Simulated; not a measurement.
C2H6ClGe, charge +1, singlet, at a GFN2-xTB geometry (a state made from the parent by changing its charge). Base run: HF/6-31G.

Input for the program:
Input:
```yaml
crystal:
  periodic: [false, false, false]
  atoms:
    - {symbol: C, position_ang: [-1.61983104, -1.34966881, 0.28759871]}
    - {symbol: Ge, position_ang: [0.03645847, -0.26158387, 0.06499447]}
    - {symbol: C, position_ang: [1.92849915, -0.85963038, 0.26358583]}
    - {symbol: Cl, position_ang: [-0.23977376, 1.71698191, -0.42805460]}
    - {symbol: H, position_ang: [-1.58949642, -1.87893418, 1.24142083]}
    - {symbol: H, position_ang: [-1.67573651, -2.08521378, -0.51753591]}
    - {symbol: H, position_ang: [-2.48749266, -0.68919180, 0.24763680]}
    - {symbol: H, position_ang: [2.59070208, -0.06829497, -0.09135208]}
    - {symbol: H, position_ang: [2.12909161, -1.06527454, 1.31715606]}
    - {symbol: H, position_ang: [2.09040585, -1.77530393, -0.30732777]}
basis:
  gaussian:
    orbitals: 6-31G
hamiltonian:
  xc: hf
total_charge: 1
```

The base run was repeated with changes; each row names its change, and settings that it needs were set with it.

```
change                                                           ΔE vs base (mEh)
---------------------------------------------------------------  ----------------
base                                                                        0.000
point_charge = charge:0.5 position_ang:-4.3285, -4.2384, 0.9621            47.182
point_charge = charge:-1.0 position_ang:5.0979, -3.4725, 0.5814           -98.359
point_charge = charge:1.0 position_ang:5.4781, 0.4799, -1.0013             94.799
accuracy = high                                                            -0.020
forces = on                                                                 0.000
fitting.mean_field = cc-pVTZ-JKFIT                                          0.124
lower_state_search = full                                                   0.000
nuclear_model = gaussian                                                    8.847
lower_state_search = light                                                  0.000
fitting.mean_field = def2-universal-JKFIT                                   0.100
```
